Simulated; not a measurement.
The numbers below are computed, except where a source is named.
Ac3+, configuration [Xe] 4f14 5d10 6p6 7s2 (not the ground configuration). Level of theory: scalar-relativistic Kohn-Sham, PBE, spin-polarised, spherical densities, finite nucleus; Fermi nuclear charge, rms radius 5.6697 fm (a radial shooting solver on a logarithmic mesh with Libxc functionals).

Local quantities along the radius. ELF = 1/(1 + alpha^2) is the electron localisation function; alpha = (tau - tau_W)/tau_unif compares the Pauli kinetic energy density with that of the uniform gas (summed over spins); -r V(r) is the screened charge that the Kohn-Sham potential of spin up presents (atomic units); s = |grad rho|/(2 (3 pi^2)^(1/3) rho^(4/3)) is the reduced gradient. tau is taken from the large components.

r (bohr)     ELF    alpha  -r V(r)       s
0.0008945  1.000  0.02066    88.51  0.9801
0.00105    1.000  0.02194    88.41  0.9056
0.001222   0.999  0.02343    88.30  0.8450
0.001434   0.999  0.02537    88.16  0.7908
0.00167    0.999  0.02769    88.01  0.7478
0.001944   0.999  0.03060    87.84  0.7125
0.002281   0.999  0.03454    87.63  0.6830
0.002655   0.998  0.03940    87.40  0.6619
0.003116   0.998  0.04618    87.11  0.6466
0.003628   0.997  0.05489    86.80  0.6385
0.004257   0.995  0.06755    86.42  0.6367
0.004956   0.993  0.08459    86.00  0.6412
0.005769   0.988   0.1091    85.53  0.6519
0.00677    0.979   0.1478    84.96  0.6693
0.007882   0.960   0.2041    84.34  0.6908
0.009249   0.919   0.2970    83.59  0.7157
0.01077    0.841   0.4352    82.79  0.7356
0.01264    0.700   0.6554    81.83  0.7406
0.01471    0.531   0.9390    80.80  0.7128
0.01713    0.396    1.236    79.63  0.6369
0.0201     0.336    1.406    78.26  0.5094
0.0234     0.366    1.317    76.82  0.3833
0.02746    0.478    1.046    75.14  0.2987
0.03196    0.613   0.7940    73.37  0.2818
0.03751    0.715   0.6313    71.30  0.3154
0.04367    0.743   0.5883    69.14  0.3741
0.05083    0.694   0.6635    66.77  0.4377
0.05965    0.553   0.8999    64.05  0.4754
0.06945    0.400    1.225    61.26  0.4350
0.0815     0.354    1.351    58.13  0.3082
0.09487    0.455    1.095    55.01  0.2135
0.1113     0.624   0.7766    51.56  0.2226
0.1296     0.706   0.6449    48.11  0.3058
0.1509     0.660   0.7173    44.55  0.4125
0.1771     0.456    1.091    40.69  0.4702
0.2061     0.302    1.519    36.97  0.3558
0.2419     0.388    1.255    33.13  0.1740
0.2816     0.606   0.8070    29.55  0.1701
0.3305     0.716   0.6294    25.90  0.2838
0.3847     0.678   0.6895    22.67  0.4254
0.4479     0.505   0.9898    19.73  0.5447
0.5256     0.323    1.449    16.95  0.5188
0.6119     0.369    1.309    14.66  0.3642
0.7181     0.590   0.8343    12.57  0.3373
0.8359     0.678   0.6888    10.80  0.4481
0.981      0.582   0.8468    9.182  0.6060
1.142      0.393    1.242    7.893  0.7065
1.329      0.293    1.554    6.859  0.6835
1.56       0.350    1.363    6.037  0.6353
1.816      0.434    1.143    5.413  0.7088
2.131      0.379    1.280    4.855  0.8607
2.481      0.275    1.623    4.434  0.9550
2.912      0.292    1.557    4.135   1.001
3.39       0.487    1.026    3.942   1.208
3.946      0.748   0.5802    3.734   1.752
4.631      0.901   0.3307    3.564   2.879
5.391      0.955   0.2168    3.485   5.062
6.327      0.974   0.1645    3.349   10.35
7.365      0.977   0.1523    3.201   23.25
8.643      0.972   0.1709    3.090   63.89

On this mesh the ELF has minima near r = 0.020, 0.081, 0.21, 0.53, 1.3, 2.5 bohr, which separate the shells, and maxima near 0.044 (0.74), 0.13 (0.71), 0.33 (0.72), 0.84 (0.68), 1.8 (0.43).

Run time: the calculation behind this took 0.23 s (wall time) on one thread of Intel Xeon 6975P-C. The host was shared with other jobs, which can slow a run.
